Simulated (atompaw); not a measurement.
# LDA (PW92) PAW (atompaw) dataset for U, scalar-relativistic all-electron reference.

uranium (U), PAW, made with atompaw 4.2.0.5 (LDA (PW92), scalar-relativistic). Core [Xe] 4f14, reference 5d10 5f3 6s2 6p6 6d1.5 7s1.5 7p0. Waves: 6s (bound): rc 2.16 bohr; 7s (bound): rc 2.62 bohr; 6p (bound): rc 2.48 bohr; 7p (bound, empty): rc 3.82 bohr; 5d (bound): rc 2.16 bohr; 6d (bound): rc 1.98 bohr; 5f (bound): rc 1.54 bohr; 5f channel at 4.1 Ry: rc 1.54 bohr. Local part: ultrasoft scheme with l = 4 at 0.5 Ry, radius 3.70 bohr. Core correction: smooth core density matched at 2.48 bohr. Augmentation charge: gaussian compensation charge, radius 3.44 bohr; PAW radius 3.82 bohr; waves and projectors: custom polynom vanderbiltortho.

All-electron outer shells of the reference configuration (LDA (PW92), scalar-relativistic, ld1.x):

```csv
shell,level (eV),outermost node (bohr),outermost maximum (bohr)
5s,-309.97,0.37,0.63
5p,-206.75,0.41,0.71
5d,-98.58,0.43,0.80
6s,-47.65,0.78,1.35
6p,-22.96,0.89,1.61
7s,-4.24,1.75,3.46
5f,-3.07,0.44,1.07
6d,-2.23,1.07,2.44
7p,-1.16,2.22,5.03
```

Results:

| Property | Result |
| --- | --- |
| Cutoffs needed | 70 Ry and 90 Ry (the cutoffs (Ry, on a coarse ladder) from which the occupation-weighted sum of valence levels, in a spherical-Bessel basis at the reference potential, stays within 10 and 1 mRy of its value at 400 Ry) |
| Ghost test | no extra level below or beside the all-electron valence levels (s, p, d, f tested) (spherical-Bessel basis up to 400 Ry, 20 bohr box) |
| Lowest eigenvalue of the overlap operator | 0.53 (p channel) |
| Overlap eigenvalues printed by atompaw (projector basis) | 0.343, 0.544, 1.61, 4.16, 7.66, 18, 155, 1.52e+03 |
| Share of each valence orbital outside the PAW sphere | 6s 0 %, 7s 52 %, 6p 1 %, 7p 87 %, 5d 0 %, 6d 30 %, 5f 2 % |

Generation and tests took about 28 s on one core of a shared host (Intel(R) Xeon(R) Platinum 8259CL CPU @ 2.50GHz, 96 threads, 755 GiB, load 50).
